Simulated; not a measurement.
Species: the thorium ion Th4+. Configuration: [Rn]. All-electron calculation, Dirac Kohn-Sham, PBE, spin-unpolarised, spherical densities, finite nucleus; Fermi nuclear charge, rms radius 5.7848 fm. Program: a radial shooting solver on a logarithmic mesh with Libxc functionals. Some entries of the table are withheld. Estimate them.

| orbital | occ. | eigenvalue (eV) | <1/r> (bohr^-1) | <r^2> (bohr^2) |
|---|---|---|---|---|
| 1s1/2 | 2 | -109697.7 | 117.8 | 0.0002787 |
| 2s1/2 | 2 | -20348.69 | (1) | 0.004121 |
| 2p1/2 | 2 | -19626.69 | 29.63 | 0.002849 |
| 2p3/2 | 4 | -16194.14 | 22.22 | 0.004017 |
| 3s1/2 | 2 | -5124.115 | 10.82 | 0.02664 |
| 3p1/2 | 2 | -4792.053 | 10.73 | 0.02397 |
| 3p3/2 | 4 | -4005.911 | 8.776 | 0.03013 |
| 3d3/2 | 4 | (2) | 8.678 | (3) |
| 3d5/2 | 6 | (4) | 8.274 | (5) |
| 4s1/2 | 2 | -1312.932 | 4.631 | 0.1243 |
| 4p1/2 | 2 | -1163.585 | 4.524 | 0.1243 |
| 4p3/2 | 4 | -960.9782 | 3.851 | 0.1524 |
| 4d3/2 | 4 | -720.0565 | (6) | 0.1530 |
| 4d5/2 | 6 | -682.5693 | (7) | 0.1621 |
| 4f5/2 | 6 | -366.6012 | 3.248 | 0.1588 |
| 4f7/2 | 8 | -357.0435 | 3.195 | 0.1635 |
| 5s1/2 | 2 | -314.7780 | 2.035 | 0.5450 |
| 5p1/2 | 2 | -257.7974 | 1.924 | 0.5960 |
| 5p3/2 | 4 | -211.3503 | 1.678 | 0.7314 |
| 5d3/2 | 4 | -127.5926 | 1.454 | 0.9452 |
| 5d5/2 | 6 | -120.7400 | 1.403 | 1.004 |
| 6s1/2 | 2 | -77.9990 | 0.8735 | 2.572 |
| 6p1/2 | 2 | -61.1779 | 0.7832 | 3.140 |
| 6p3/2 | 4 | -52.7658 | 0.6918 | 3.874 |

Answer. 
(1) 2s1/2 <1/r> (bohr^-1): 29.65
(2) 3d3/2 eigenvalue (eV): -3469.048
(3) 3d3/2 <r^2> (bohr^2): 0.02268
(4) 3d5/2 eigenvalue (eV): -3307.688
(5) 3d5/2 <r^2> (bohr^2): 0.02432
(6) 4d3/2 <1/r> (bohr^-1): 3.668
(7) 4d5/2 <1/r> (bohr^-1): 3.526

Run time: the run behind this took 0.15 s (wall time) on one thread (processor not recorded).
